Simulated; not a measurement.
Reactions of BrClGeH4Si (`[Cl][GeH2][SiH2]Br`).

Program: an electronic-structure code. Geometries: PBE0-D4/def2-TZVP. ΔE: electronic, gas phase. CBS: MP2 limit from def2 TZ/QZ plus the TZ coupled-cluster correction, frozen cores. This one scheme is used for every species. Functionals use def2-TZVPP. For Br, Ge outer-core shells are correlated without core-valence functions, which leaves a few kJ/mol of doubt a bond. Scalar relativity is left out up to krypton. One conformer a species, not always the lowest.

```csv
reaction,CCSD/CBS(def2) (eV),ωB97M-V (eV),r2SCAN-D4 (eV)
`[Cl][GeH2][SiH2]Br` + `N=CS` → `S/C=[N]/[GeH2][Cl]` + `[SiH3]Br`,0.02,0.02,0.03
`[Cl][GeH2][SiH2]Br` + `CN[SiH2]Cl` → `C[N]([SiH2]Cl)[GeH2][Cl]` + `[SiH3]Br`,-0.09,-0.08,-0.01
`[Cl][GeH2][SiH2]Br` + `OC(F)(F)F` → `FC(F)(F)[O][GeH2][Cl]` + `[SiH3]Br`,-0.22,-0.25,-0.20
`[Cl][GeH2][SiH2]Br` + `BO` → `BO[SiH2]Br` + `[Cl][GeH3]`,-0.81,-0.79,-0.74
`[Cl][GeH2][SiH2]Br` + `C=N` → `C=N[SiH2]Br` + `[Cl][GeH3]`,-0.27,-0.29,-0.25
`[Cl][GeH2][SiH2]Br` → `[Cl][GeH]` + `[SiH3]Br`,1.27,1.22,1.44
`[Cl][GeH2][SiH2]Br` → `[Cl][GeH2][Br]` + `[SiH2]`,2.68,2.63,2.92
```

Give the CCSD(T)/CBS values in the same order. (Estimate.)

The calculation gave: 0.01, -0.11, -0.21, -0.78, -0.25, 1.31, 2.73 eV.

Largest T1 diagnostic: 0.014, for `[SiH2]`.

Wall times of runs on species here (3 to 13 atoms): PBE0-D4/def2-TZVPP single point (16 runs), 0.25 to 3.6 s each on 2 to 4 threads, plus one NVIDIA H100 GPU for 2 of the runs; PBE0-D4/def2-TZVP vibrational analysis (13 runs), 0.9 s to 2.5 min each on 2 to 4 threads. They ran on various AMD EPYC and Arm Neoverse processors (where recorded). Some hosts and some GPUs were shared, and the program was a development build.
